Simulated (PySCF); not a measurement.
Compound: Au(pzH)I, C3H4AuIN2 (singlet state).
Structure used (PBE0-D3(BJ)/def2-SVP), in Å, numbered top down from 1:
```xyz
11
C3H4AuIN2 angstrom
Au    -0.0446    0.0142   -2.6012
N     -0.0538    0.0495   -0.5230
C     -0.7797    0.7695    0.3300
C     -0.4344    0.4453    1.6517
C      0.5501   -0.5198    1.5350
N      0.7419   -0.7213    0.2187
H     -1.5107    1.4825   -0.0450
H     -0.8474    0.8583    2.5677
H      1.1198   -1.0677    2.2820
H      1.3832   -1.3587   -0.2382
I     -0.0265   -0.0372   -5.1468
```

Computed with PySCF 2.14.0, PBE0-D3(BJ)/def2-SVP geometry optimisation, gas phase, def2 core potentials past Kr.

Task: Which atoms are bound to Au1, and at what distances?

Result: 2 atoms: N2 2.078 Å, I11 2.546 Å. The nearest atom not counted as bound is N6, at 3.02 Å.

Task: What is the shape at Au1?

Result: Linear: angle 179.8°.

Task: What are the other bond lengths?

Result: N2–C3 1.332 Å; N2–N6 1.333 Å; C3–C4 1.404 Å; C3–H7 1.088 Å; C4–C5 1.384 Å; C4–H8 1.086 Å; C5–N6 1.345 Å; C5–H9 1.087 Å; N6–H10 1.013 Å.

Task: Give some angles away from the centre.

Result: Au1–N2–C3 130.7°, Au1–N2–N6 122.9°, C3–N2–N6 106.4°, N2–C3–C4 110.1°, C3–C4–C5 104.9°, C4–C5–N6 106.8°, N2–N6–C5 111.9°.

Task: What are the rotational constants (commonest isotopes, rigid rotor)?

Result: A = 9457, B = 324.9, C = 314.1 MHz: a near-prolate asymmetric top.

Point group: Cs (tolerance 0.08 Å). Charge 0, singlet. PBE0-D3(BJ)/def2-SVP frequencies: not computed here.

On an Arm Neoverse V1 with one thread (shared host), this took 2.1 min wall and 0.58 GiB of memory at its peak. That covers the optimisation of the geometry.
